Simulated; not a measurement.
CH5AlOSi, SMILES `C1[O][AlH][SiH2]1`. The species carries charge 0 and has multiplicity 1.

Cartesian coordinates in Å:
```
C -0.2727 -0.7053 0.7724
O -1.0517 -1.0009 -0.4021
Al -0.5732 0.1522 -1.5899
Si 0.8205 0.8066 0.2625
H 0.3230 -1.5813 1.0496
H -0.9405 -0.4788 1.6102
H -1.1554 0.2316 -3.0588
H 2.2860 0.5366 0.2961
H 0.5640 2.0393 1.0600
```

(1) List the harmonic frequencies (cm⁻¹, unscaled) at PBE0-D4/def2-TZVP. (Best estimate.)

(2) Is this a minimum?

(3) Give the ideal-gas thermochemistry at 298.15 K and 1 bar (rigid rotor, harmonic oscillator; point group Cs, symmetry number 1).

(4) And at 400, 500, 600, 800 and 1000 K?

## Answers

(1) The program gave: 141, 346, 371, 417, 466, 537, 567, 635, 711, 784, 834, 934, 1005, 1211, 1253, 1470, 1936, 2196, 2207, 3034, 3082.

(2) Yes, all 21 modes are real.

(3) Zero-point energy 144.4 kJ/mol; H(298) − E = 161.7 kJ/mol; entropy 310.7 J/(mol·K), of which translation 164.7, rotation 107.6, vibration 38.4; G(298) − E = 69.0 kJ/mol.

(4) 
```tsv
T (K)	H − E (kJ/mol)	S (J/mol/K)	G − E (kJ/mol)
400	172.2	341.1	35.8
500	184.3	367.9	0.3
600	197.7	392.3	-37.7
800	227.5	435.0	-120.6
1000	260.1	471.4	-211.3
```

Wall-clock times of runs on this molecule (9 atoms): PBE0-D4/def2-TZVP relaxation, 15 s; PBE0-D4/def2-TZVP vibrational analysis, 83 s. They ran on 2 threads of Intel Xeon 6975P-C. The hosts were shared, so the times are rough. The program was a development build.
